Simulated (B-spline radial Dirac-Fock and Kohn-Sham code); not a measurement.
**Electron momentum distribution of Bk⁶⁷⁺: Compton profiles**

System: berkelium as Bk⁶⁷⁺, 1s2 2s2 2p6 3s2 3p6 3d10 4s2.

Calculated with a radial atomic solver, using the impulse approximation on relativistic Hartree-Fock (Dirac-Fock) wave functions, averaged over the configuration. pz is in atomic units of momentum; subshell profiles are per electron, for a selection of subshells; open shells are spread over both j values by their weights.

```
 pz   J total   J 2s1/2   J 2p1/2   J 4s1/2
  3    0.7710    0.0240    0.0117    0.0581
  4    0.7297    0.0235    0.0117    0.0429
  5    0.6898    0.0230    0.0117    0.0300
  7    0.6234    0.0217    0.0117    0.0153
 10    0.5429    0.0191    0.0116    0.0123
 15    0.3893    0.0141    0.0112   0.00699
 20    0.2584   0.00937    0.0104   0.00196
 30    0.1207   0.00327   0.00793   0.00127
 40   0.06150   0.00108   0.00532  0.000475
 60   0.02112  0.000579   0.00202  4.99e-05
100  0.005354  0.000372  0.000319  3.39e-05
```

**Question.** What is the peak value J(0), and which subshell contributes most to it?

**Answer.** J(0) = 0.8430. The 4s1/2 subshell gives the largest part, 21 %.

Mean momentum ⟨p⟩ by subshell (a.u.): 1s1/2 124, 2s1/2 44.0, 2p1/2 56.8, 2p3/2 44.1, 3s1/2 22.2, 3p1/2 26.2, 3p3/2 22.6, 3d3/2 26.9, 3d5/2 25.9, 4s1/2 13.9.
